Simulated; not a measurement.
The numbers below are computed, except where a source is named.
Problem. These are the eigenvalues of the occupied orbitals of an atom or ion with whole-number occupations (hartree). Level of theory: non-relativistic Kohn-Sham, LB94 model potential, spin-polarised, spherical densities, point nucleus (a radial shooting solver on a logarithmic mesh with Libxc functionals).

| orbital | eigenvalue |
|---|---|
| 1s | -3480.582 |
| 2s | -621.5588 |
| 2p | -601.8746 |
| 3s | -174.0846 |
| 3p | -164.4541 |
| 3d | -146.4356 |
| 4s | -61.53867 |
| 4p | -57.12693 |
| 4d | -48.91978 |
| 4f | -37.61627 |
| 5s | -30.35096 |

Which element is it, and in what charge state? The configuration may be excited. Open shells, if any, are filled with parallel spins first.

Solution. Z = 89, actinium, charge +27: Ac27+ in [Kr] 4d10 4f14 5s2. The list shows which subshells hold electrons but not how many an open one holds; the 1s level, -3480.6 hartree, gives Z - s = 83.4 by -(Z - s)^2/2, which with screening narrows Z to a few neighbours, and the depths of the outer levels then fix element, charge and occupations together.

Run time: the calculation behind this took 0.2 s (wall time) on one thread (processor not recorded).
